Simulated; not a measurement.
Question: Fm4+, 96 electrons, occupied as [Rn] 5f10 (the NIST ground configuration). Calculated with a radial shooting solver on a logarithmic mesh with Libxc functionals: Dirac Kohn-Sham, PBE, spin-unpolarised, spherical densities, point nucleus; open shells are shared between the two j in proportion to 2j + 1; speed of light set to 13703.6 atomic units (100 times the physical value, a model run). Some entries of the table are withheld. Estimate them.

orbital,occ.,eigenvalue (eV),<1/r> (bohr^-1)
1s1/2,2,-119501.8,99.44
2s1/2,2,-21116.49,23.67
2p1/2,2,-20490.27,23.72
2p3/2,4,-20489.88,23.72
3s1/2,2,-5499.835,9.390
3p1/2,2,-5187.754,9.360
3p3/2,4,-5187.665,9.360
3d3/2,4,-4604.517,9.321
3d5/2,6,-4604.492,9.321
4s1/2,2,(1),(2)
4p1/2,2,-1330.677,4.255
4p3/2,4,-1330.653,4.255
4d3/2,4,(3),4.117
4d5/2,6,(4),4.117
4f5/2,6,-664.0421,3.910
4f7/2,8,-664.0401,3.910
5s1/2,2,-358.7269,2.064
5p1/2,2,-297.9952,1.977
5p3/2,4,-297.9890,1.977
5d3/2,4,-189.9266,1.784
5d5/2,6,-189.9253,1.784
6s1/2,2,-81.2990,0.8900
6p1/2,2,-63.4694,0.8023
6p3/2,4,-63.4684,0.8023
5f5/2,4.28571,-61.0297,1.358
5f7/2,5.71429,-61.0294,1.358

Answer: 
(1) 4s1/2 eigenvalue (eV): -1479.131
(2) 4s1/2 <1/r> (bohr^-1): 4.326
(3) 4d3/2 eigenvalue (eV): -1052.679
(4) 4d5/2 eigenvalue (eV): -1052.673

Cost: the calculation behind this took 0.31 s on one thread of Intel Xeon Platinum 8259CL. The host was shared, so the time is rough.
